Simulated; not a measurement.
Results of a calculation; reference values are marked as such.
Ionisation ladder of cerium, from Ce I to Ce IV. Each ion is in the ground configuration listed by NIST, and IE = E(next ion) - E(this ion). Code: a radial shooting solver on a logarithmic mesh with Libxc functionals. Model: scalar-relativistic Kohn-Sham, PBE, spin-polarised, spherical densities, finite nucleus; open shells are filled with parallel spins first (spin-orbit coupling, left out, can overturn this in heavy ions); Fermi nuclear charge, rms radius 4.8771 fm.

Ce I: configuration [Xe] 4f1 5d1 6s2; IE, Delta-SCF (eV) 5.714; <r> HOMO (bohr) 2.91; IE, NIST (eV) 5.539; kind exp.; error (eV) +0.175
Ce II: configuration [Xe] 4f1 5d2; IE, Delta-SCF (eV) 9.824; <r> HOMO (bohr) 2.81; IE, NIST (eV) 10.96; kind semi-emp.; error (eV) -1.132
Ce III: configuration [Xe] 4f2; IE, Delta-SCF (eV) 20.974; <r> HOMO (bohr) 1.21; IE, NIST (eV) 20.197; kind semi-emp.; error (eV) +0.776
Ce IV: configuration [Xe] 4f1; IE, Delta-SCF (eV) 37.939; <r> HOMO (bohr) 1.06; IE, NIST (eV) 36.91; kind semi-emp.; error (eV) +1.033

Reference values: NIST Atomic Spectra Database (exp. = measured, semi-emp. = semi-empirical, theory = theoretical value adopted there). Errors are taken from the NIST values before rounding. The ionisation energy per charge of the ion left behind rises most, in proportion, at Ce III ([Xe] 4f2), from 4.912 to 6.991 eV. Against the entries that are not theoretical the mean signed error is -0.1 % and the largest -10.3 %. Open shells are spherical and high-spin; term and fine-structure splittings are not resolved. Spin-orbit splitting is averaged out at the scalar-relativistic level.

Run times: 5 timed runs behind this needed 0.18 to 2.9 s of wall time each (median 0.21 s), on one thread (processor not recorded).
